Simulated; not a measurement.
These are CAM-B3LYP-D3(BJ)/def2-SVP // B3LYP-D3(BJ)/def2-SVP in values and carry that method's errors. All species are isolated molecules in the gas phase.  In the def2 sets, heavy atoms carry core potentials.

Reference species: adamantane-like cage (HSn)3(tert-butylSn)O6 (neutral, multiplicity 1).

```yaml
dipole_moment: 2.12 D
HOMO: -8.90 eV
```

Changed species: adamantane-like cage (HSn)3(isopropylSn)O6 (Y = isopropyl; the reference has Y = tert-butyl).

Problem. Give the shifts of the dipole moment and HOMO.

Solution. the dipole moment falls by 0.13 D, to 1.99 D; the HOMO falls by 0.19 eV, to -9.09 eV.
